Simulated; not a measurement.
Reactions of `N[C](=O)[SnH3]`.

Gas-phase electronic energies from the program, PBE0-D4/def2-TZVP geometries. CBS: MP2 limit from def2 TZ/QZ plus the TZ coupled-cluster correction, frozen cores. This one scheme is used for every species, atoms too. DFT in def2-TZVPP. Open shells (•) are unrestricted, without spin–orbit coupling. Spin–orbit coupling would lower the free atoms: a little for C, O; strongly for Sn. def2 core potentials past Kr. For Se, Sn outer-core shells are correlated without core-valence functions, so the limit isn't a true one: a few kJ/mol of doubt a bond, and 10 to 20 or more in all where bonds break to atoms. Scalar relativity is left out up to krypton. Each species was taken in one conformer, which may not be the lowest.

```csv
reaction,PBE-D4 (kcal/mol),PBE0-D4 (kcal/mol),MP2/CBS(def2) (kcal/mol),CCSD(T)/CBS(def2) (kcal/mol)
`N[C](=O)[SnH3]` + `[SiH3]O[SiH2][SiH3]` → `[SiH3][SiH2][O][SnH3]` + `NC(=O)[SiH3]`,13.7,14.5,14.7,14.1
`N[C](=O)[SnH3]` + H₂Se → `[SeH][SnH3]` + `NC=O`,-22.5,-24.6,-26.0,-24.7
`N[C](=O)[SnH3]` + benzene → `[SnH3][c]1ccccc1` + `NC=O`,1.2,-0.1,-2.9,-1.2
`N[C](=O)[SnH3]` → `C[O][Sn][NH2]`,-32.5,-32.0,-42.2,-38.2
`N[C](=O)[SnH3]` + SiH₄ → `O=[C]([SiH3])[SnH3]` + NH₃,15.6,16.5,14.7,13.5
`N[C](=O)[SnH3]` + CH₃OH → `C[O][SnH3]` + `NC=O`,-6.8,-7.5,-9.7,-9.3
`N[C](=O)[SnH3]` + `F[SiH2]Cl` → `NC(=O)[SiH](F)Cl` + `[SnH4]`,-3.4,-3.8,-1.4,-1.9
`N[C](=O)[SnH3]` + `O=CCBCl` → `ClB[CH2][SnH3]` + `NC(=O)C=O`,-8.6,-10.2,-12.9,-11.7
`N[C](=O)[SnH3]` + `NC1C[SiH2]1` → `[SnH3][CH]1C[SiH2]1` + `NC(N)=O`,-20.6,-23.7,-26.1,-24.3
`N[C](=O)[SnH3]` → C• + 5 H• + N• + O• + Sn•,731.9,709.0,718.2,711.4
```

Largest T1 diagnostic: 0.017, for `C[O][Sn][NH2]`.

Wall times of runs on species here (3 to 15 atoms): PBE-D4/def2-TZVPP single point (24 runs), 0.35 to 17 s each on 2 to 4 threads, plus one NVIDIA H100 GPU for one of the runs; CCSD(T)/def2-TZVPP single point (24 runs), 1 s to 8.4 min each on 2 to 4 threads, plus one NVIDIA H100 GPU for one of the runs. They ran on various AMD EPYC, Arm Neoverse and Intel Xeon processors (where recorded). Some hosts and some GPUs were shared with other jobs. The program was a development build.
